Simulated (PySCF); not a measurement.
The vertical singlet excitations below were computed for one of the candidates. Level of theory: PySCF, TDDFT B3LYP/def2-SVPD, vertical, gas phase, core orbitals frozen in the response. Geometries: GFN2-xTB, one conformer each.

```json
{"state": "S1", "E (eV)": "6.72", "f": "0.0002"}
{"state": "S2", "E (eV)": "6.84", "f": "0.018"}
{"state": "S3", "E (eV)": "6.90", "f": "0.0089"}
{"state": "S4", "E (eV)": "6.91", "f": "0.0008"}
{"state": "S5", "E (eV)": "7.27", "f": "0.042"}
{"state": "S6", "E (eV)": "7.31", "f": "0.043"}
{"state": "S7", "E (eV)": "7.37", "f": "0.014"}
{"state": "S8", "E (eV)": "7.46", "f": "0.0011"}
```

Orbital energies (eV): HOMO-3 -9.05, HOMO-2 -7.61, HOMO-1 -7.58, HOMO -7.38, LUMO 0.43, LUMO+1 0.79, LUMO+2 0.90.

**Question.** Which candidate is it? All have the formula C6H10O.
A. `CC(C)(C)C=C=O`
B. `C/C=C/C=C\CO`
C. `C#C[C@H](C)COC`

**Answer.** C. Its S1, at 6.72 eV, is the highest among the candidates; the nearest of the others has S1 at 5.28 eV. S1 is HOMO-1→LUMO+2 (56%), HOMO-2→LUMO+1 (12%), HOMO-2→LUMO+3 (9%). Löwdin shares by element: HOMO oxygen 60%, carbon 18% or more, hydrogen 4% or more (atoms not listed hold the other 17%); LUMO carbon 44% or more (atoms not listed hold the other 55%). At the same level the other candidates give, for their lowest levels:
- `CC(C)(C)C=C=O`: 3.59 eV (f 0.000); 5.80 eV (f 0.020); 6.69 eV (f 0.001); 6.88 eV (f 0.002); 6.93 eV (f 0.037); T1 3.23 eV; HOMO -6.47, LUMO -1.18 eV
- `C/C=C/C=C\CO`: 5.28 eV (f 0.634); 5.85 eV (f 0.002); 5.94 eV (f 0.099); 6.11 eV (f 0.012); 6.16 eV (f 0.000); T1 3.08 eV; HOMO -6.23, LUMO -1.01 eV

Shape of the structure used: `[CH:1]#[C:2][C@H:3]([CH3:4])[CH2:5][O:6][CH3:7]`: C2–C3–C5–O6 -172°, C3–C5–O6–C7 -179°.
Triplets come from the Tamm–Dancoff approximation.

Cost: 3 timed runs behind this (TDDFT B3LYP/def2-SVPD; inputs of 17 atoms) took 29 to 98 s of wall time each, on one thread of Arm Neoverse V2 (where recorded). Some hosts were shared, so the times are rough.
